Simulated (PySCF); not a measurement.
## Frontier levels across methods

Species: C₅H₁₀Ga (charge -1).
Numbering: `[CH2:1]=[CH:2][GaH2-:3][CH:4]1[CH2:5][CH2:6]1` (hydrogens: H7, H8 on C1; H9 on C2; H10, H11 on Ga3; H12 on C4; H13, H14 on C5; H15, H16 on C6)

Geometry (PBE0-D3(BJ)/def2-SVP, Å), atoms numbered from 1 in this order:
```
atom  x, y, z in Å
C1     2.6423   -0.7744   -0.0868
C2     2.2537    0.4925    0.1205
Ga3    0.4127    1.0982    0.7348
C4    -0.9863    0.3839   -0.5428
C5    -1.4648   -1.0409   -0.4196
C6    -2.3873    0.0892   -0.0697
H7     1.9595   -1.6192    0.0842
H8     3.6494   -1.0558   -0.4388
H9     3.0281    1.2525   -0.0899
H10    0.0506    0.4499    2.1810
H11    0.3931    2.7208    0.7877
H12   -0.9412    0.7400   -1.5817
H13   -1.6898   -1.6193   -1.3250
H14   -1.0613   -1.6518    0.3971
H15   -2.6214    0.2595    0.9884
H16   -3.2372    0.2748   -0.7395
```

Basis pcSseg-1 throughout (PySCF), one geometry. One conformer (not necessarily the lowest) at the PBE0-D3(BJ)/def2-SVP geometry, without solvent, vibrations or thermal averaging. The geometry's basis has no diffuse functions. The calculation is non-relativistic, for gallium too.

Task: How do the orbital energies and the gap change with the method?

Result: 
```json
{"method": "BLYP", "kind": "GGA", "HOMO (eV)": "-0.85", "LUMO (eV)": "3.74", "gap (eV)": "4.59", "SCF cycles": "13"}
{"method": "OPBE", "kind": "GGA", "HOMO (eV)": "-0.97", "LUMO (eV)": "3.72", "gap (eV)": "4.69", "SCF cycles": "13"}
{"method": "PBE", "kind": "GGA", "HOMO (eV)": "-1.01", "LUMO (eV)": "3.58", "gap (eV)": "4.59", "SCF cycles": "13"}
{"method": "KT3", "kind": "GGA", "HOMO (eV)": "-1.07", "LUMO (eV)": "3.68", "gap (eV)": "4.75", "SCF cycles": "13"}
{"method": "BP86", "kind": "GGA", "HOMO (eV)": "-1.12", "LUMO (eV)": "3.47", "gap (eV)": "4.59", "SCF cycles": "13"}
{"method": "LDA", "kind": "LDA", "HOMO (eV)": "-1.14", "LUMO (eV)": "3.34", "gap (eV)": "4.48", "SCF cycles": "13"}
{"method": "PBE0", "kind": "global hybrid", "HOMO (eV)": "-2.19", "LUMO (eV)": "4.56", "gap (eV)": "6.75", "SCF cycles": "12"}
{"method": "HF", "kind": "Hartree–Fock", "HOMO (eV)": "-4.88", "LUMO (eV)": "8.14", "gap (eV)": "13.02", "SCF cycles": "11"}
```

The HOMO spans 4.03 eV, from BLYP down to HF, and the gap runs from 4.48 eV (LDA) to 13.02 eV (HF). Over the methods BLYP (0 %), OPBE (0 %), PBE (0 %), KT3 (0 %), BP86 (0 %), LDA (0 %), PBE0 (25 %), HF (100 %), a straight line through the gap against the share of exact exchange rises by 0.84 eV for each 10 % (correlation coefficient 1.000).

Timing: 8 timed runs behind this (inputs of 16 atoms) needed 9.5 to 48 s of wall time each (median 27 s), on one thread (processor not recorded). Among them: HF/pcSseg-1 NMR shielding, 9.5 s; LDA/pcSseg-1 NMR shielding, 19 s; BLYP/pcSseg-1 NMR shielding, 26 s; BP86/pcSseg-1 NMR shielding, 29 s; PBE0/pcSseg-1 NMR shielding, 33 s; KT3/pcSseg-1 NMR shielding, 48 s. The times give a sense of scale, and aren't a controlled comparison.
